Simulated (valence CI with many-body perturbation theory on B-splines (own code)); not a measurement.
E1 line list for Cf LXXXIV

Method: configuration interaction combined with many-body perturbation theory (CI+MBPT): five valence electrons over a frozen Dirac-Fock core [Ne], radial functions for each j: 9 s, 9 p, 8 d, 6 f, 3 g, 1 h, with the one-electron correlation potential Σ1, the two-electron term Σ2, the three-electron term Σ3, Breit, model QED; selected CI, second order for the rest (own B-spline code, finite nucleus).

The last digits are not significant, and no measured levels were compared; by estimate large intervals hold to a few tenths of a per cent, small ones and those within an open d or f shell to about a per cent. Among the levels kept, up to 620 cm⁻¹ of a level comes from second order outside the variational space, and about a tenth of that is noise between levels of different J, which matters for small intervals.

Lines 201 to 226 of 226 in falling wavelength, among levels below 2496.1 eV, chosen from the strongest by gf and those to the six lowest levels. Wavelengths and rates use the calculated energies. Electric multipoles are in the length gauge, E1 and E2 with the static RPA response of the core. Weak lines are less certain than strong ones. Lines between different terms over intervals too small for the method are left out, as are lines whose strength nearly cancels. The highest levels of a list are the least certain.

Levels are named by their leading jj configuration (3d3/2^4 stands for four electrons in 3d with j = 3/2), which in mixed levels can hold well under half, so a name can repeat and another be missing. Letters in brackets count levels of one name in rising energy.

| λ vac (nm) | Upper | Lower | A (s⁻¹) | S (a.u.) with core polarisation | S without |
| --- | --- | --- | --- | --- | --- |
| 0.6873 | (3s^2 3p1/2 3p3/2 3d3/2) J=5/2 [b] | (3s^2 3p1/2^2 3p3/2) J=3/2 | 3.98e+13 | 3.83e-02 | 3.87e-02 |
| 0.6810 | (3s^2 3p1/2 3d3/2 3d5/2) J=5/2 [c] | (3s^2 3p1/2^2 3d5/2) J=5/2 | 7.00e+13 | 6.54e-02 | 6.62e-02 |
| 0.6802 | (3s^2 3p1/2 3d3/2 3d5/2) J=7/2 [b] | (3s^2 3p1/2^2 3d5/2) J=5/2 | 5.92e+13 | 7.36e-02 | 7.45e-02 |
| 0.6795 | (3s^2 3p1/2 3p3/2 3d3/2) J=1/2 [b] | (3s^2 3p1/2^2 3p3/2) J=3/2 | 5.93e+13 | 1.84e-02 | 1.86e-02 |
| 0.6775 | (3s^2 3p1/2 3d3/2^2) J=1/2 | (3s^2 3p1/2^2 3d3/2) J=3/2 | 5.68e+13 | 1.74e-02 | 1.76e-02 |
| 0.6772 | (3s^2 3p1/2 3p3/2 3d3/2) J=3/2 [c] | (3s^2 3p1/2^2 3p3/2) J=3/2 | 8.94e+13 | 5.48e-02 | 5.54e-02 |
| 0.6763 | (3s^2 3p1/2 3d3/2 3d5/2) J=3/2 [b] | (3s^2 3p1/2^2 3d5/2) J=5/2 | 7.01e+13 | 4.28e-02 | 4.33e-02 |
| 0.6745 | (3s^2 3p1/2 3d3/2^2) J=3/2 | (3s^2 3p1/2^2 3d3/2) J=3/2 | 8.84e+13 | 5.35e-02 | 5.41e-02 |
| 0.6161 | (3s 3p1/2^2 3p3/2 3d5/2) J=5/2 | (3s^2 3p1/2^2 3d3/2) J=3/2 | 2.81e+08 | 1.94e-07 | 1.96e-07 |
| 0.6113 | (3s 3p1/2^2 3p3/2 3d5/2) J=3/2 [a] | (3s^2 3p1/2^2 3d3/2) J=3/2 | 3.32e+11 | 1.50e-04 | 1.51e-04 |
| 0.6029 | (3s^2 3p1/2 3d3/2 3d5/2) J=5/2 [a] | (3s^2 3p1/2^2 3d3/2) J=3/2 | 1.01e+08 | 6.54e-08 | 6.67e-08 |
| 0.6026 | (3s^2 3p1/2 3p3/2 3d5/2) J=3/2 [a] | (3s^2 3p1/2^2 3p3/2) J=3/2 | 1.50e+11 | 6.46e-05 | 6.54e-05 |
| 0.6018 | (3s 3p1/2^2 3p3/2 3d5/2) J=1/2 | (3s^2 3p1/2^2 3d3/2) J=3/2 | 3.60e+10 | 7.74e-06 | 7.82e-06 |
| 0.6012 | (3s^2 3p1/2 3p3/2 3d5/2) J=5/2 [a] | (3s^2 3p1/2^2 3p3/2) J=3/2 | 3.09e+10 | 1.99e-05 | 2.02e-05 |
| 0.6006 | (3s 3p1/2^2 3p3/2 3d5/2) J=3/2 [b] | (3s^2 3p1/2^2 3d3/2) J=3/2 | 1.92e+10 | 8.22e-06 | 8.31e-06 |
| 0.5993 | (3s^2 3p1/2 3d3/2 3d5/2) J=5/2 [b] | (3s^2 3p1/2^2 3d3/2) J=3/2 | 2.49e+09 | 1.59e-06 | 1.61e-06 |
| 0.5978 | (3s^2 3p1/2 3d3/2 3d5/2) J=3/2 [a] | (3s^2 3p1/2^2 3d3/2) J=3/2 | 8.84e+10 | 3.73e-05 | 3.77e-05 |
| 0.5963 | (3s^2 3p1/2 3d3/2 3d5/2) J=1/2 | (3s^2 3p1/2^2 3d3/2) J=3/2 | 1.46e+09 | 3.05e-07 | 3.07e-07 |
| 0.5948 | (3s^2 3p1/2 3p3/2 3d5/2) J=5/2 [b] | (3s^2 3p1/2^2 3p3/2) J=3/2 | 6.66e+09 | 4.15e-06 | 4.18e-06 |
| 0.5895 | (3s^2 3p1/2 3p3/2 3d5/2) J=3/2 [b] | (3s^2 3p1/2^2 3p3/2) J=3/2 | 1.12e+11 | 4.55e-05 | 4.60e-05 |
| 0.5885 | (3s^2 3p1/2 3p3/2 3d5/2) J=1/2 | (3s^2 3p1/2^2 3p3/2) J=3/2 | 2.53e+11 | 5.10e-05 | 5.15e-05 |
| 0.5801 | (3s^2 3p1/2 3d3/2 3d5/2) J=5/2 [c] | (3s^2 3p1/2^2 3d3/2) J=3/2 | 5.55e+09 | 3.21e-06 | 3.24e-06 |
| 0.5766 | (3s^2 3p1/2 3d3/2 3d5/2) J=3/2 [b] | (3s^2 3p1/2^2 3d3/2) J=3/2 | 3.93e+10 | 1.49e-05 | 1.51e-05 |
| 0.5242 | (3s 3p1/2^2 3d3/2^2) J=3/2 | (3s^2 3p1/2^2 3p3/2) J=3/2 | 1.52e+06 | 4.34e-10 | 4.92e-10 |
| 0.5209 | (3s 3p1/2^2 3d3/2^2) J=5/2 | (3s^2 3p1/2^2 3p3/2) J=3/2 | 2.85e+10 | 1.19e-05 | 1.21e-05 |
| 0.5141 | (3s 3p1/2^2 3d3/2^2) J=1/2 | (3s^2 3p1/2^2 3p3/2) J=3/2 | 6.73e+06 | 9.02e-10 | 1.12e-09 |

Cost: the run behind this took 2.8 min (wall time) on one thread of Arm Neoverse V1. The host was shared with other jobs.
